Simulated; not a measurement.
C8H16 can be A, `C[C@H]1CC[C@@H](C)CC1`, or B, `C[C@@H]1CCC[C@@H](C)C1`.

Isolated molecules relaxed with PBE0-D4/def2-TZVP; ΔE leaves out vibrations. CCSD(T)/CBS adds triple-zeta CCSD(T) − MP2 to the extrapolated MP2 energy (def2 sets, frozen cores). DFT in def2-TZVPP.

A:

```xyz
24

C    -0.6415   -1.3804   -2.2609
C    -0.8055   -0.6174   -0.9587
C    -0.1377   -1.3416    0.2050
C    -0.2829   -0.5751    1.5127
C     0.2441    0.8575    1.4202
C     1.7653    0.9090    1.3529
C    -0.4120    1.5725    0.2381
C    -0.2666    0.8047   -1.0688
H     0.4173   -1.4729   -2.5237
H    -1.0537   -2.3903   -2.1864
H    -1.1447   -0.8717   -3.0876
H    -1.8798   -0.5474   -0.7320
H     0.9236   -1.4880   -0.0319
H    -0.5648   -2.3443    0.3120
H     0.2261   -1.1078    2.3229
H    -1.3455   -0.5417    1.7830
H    -0.0567    1.3824    2.3348
H     2.1189    1.9432    1.3266
H     2.1589    0.4067    0.4667
H     2.2101    0.4260    2.2271
H    -1.4801    1.6990    0.4530
H     0.0045    2.5799    0.1342
H    -0.7858    1.3369   -1.8728
H     0.7885    0.7609   -1.3666
```

B:

```xyz
24

C    -1.174    0.266    1.991
C    -1.081    0.857    0.590
C    -1.765   -0.024   -0.457
C    -0.982   -1.296   -0.752
C     0.448   -0.978   -1.163
C     1.168   -0.131   -0.120
C     2.582    0.210   -0.557
C     0.364    1.133    0.173
H    -2.218    0.124    2.285
H    -0.678   -0.704    2.067
H    -0.708    0.929    2.725
H    -1.608    1.818    0.610
H    -1.866    0.549   -1.387
H    -2.781   -0.269   -0.130
H    -0.970   -1.943    0.133
H    -1.483   -1.867   -1.539
H     1.009   -1.900   -1.347
H     0.438   -0.426   -2.114
H     1.233   -0.721    0.804
H     3.105    0.795    0.204
H     2.570    0.800   -1.479
H     3.168   -0.693   -0.749
H     0.869    1.724    0.946
H     0.360    1.750   -0.735
```

Question: Which is lower in electronic energy at CCSD(T)/CBS, and by how much? (Estimate.)

Answer: the program gave: A, by 0.2 kJ/mol. So small a gap doesn't settle the order.

Question: Give E(B) − E(A) in kJ/mol with r2SCAN-D4, HF/def2-TZVPP, PBE-D4, BLYP-D4, ωB97M-V, CCSD(T)/def2-SVP, CCSD(T)/def2-TZVPP. (An estimate is asked.)

Answer: The calculation gave: r2SCAN-D4 0.3, HF/def2-TZVPP 0.4, PBE-D4 0.2, BLYP-D4 0.3, ωB97M-V 0.3, CCSD(T)/def2-SVP 0.1, CCSD(T)/def2-TZVPP 0.1. None reverses the order clearly.

Largest T1 diagnostic: 0.009.

Leaving LDA and LC-ωPBE aside and taking each functional with its dispersion term where it has one, the values, not all of them listed here, spread over 0.1 kJ/mol, from PBE-QIDH to BHLYP-D4.

Wall-clock times of runs on species here (24 atoms): LC-wPBE/def2-TZVPP single point (2 runs), 3.4 to 7.5 s each; BLYP-D4/def2-TZVPP single point (2 runs), 4.9 to 9.5 s each; r2SCAN-D4/def2-TZVPP single point (2 runs), 8 to 10 s each; wB97M-V/def2-TZVPP single point (2 runs), 4.9 to 16 s each; PBE0-D4/def2-TZVPP single point (2 runs), 9 to 20 s each; CCSD(T)/def2-TZVPP single point (2 runs), 26 to 65 s each. They ran on one NVIDIA H100 GPU, with 4 threads of AMD EPYC 7R13. The hosts and some GPUs were shared, and the program was a development build.
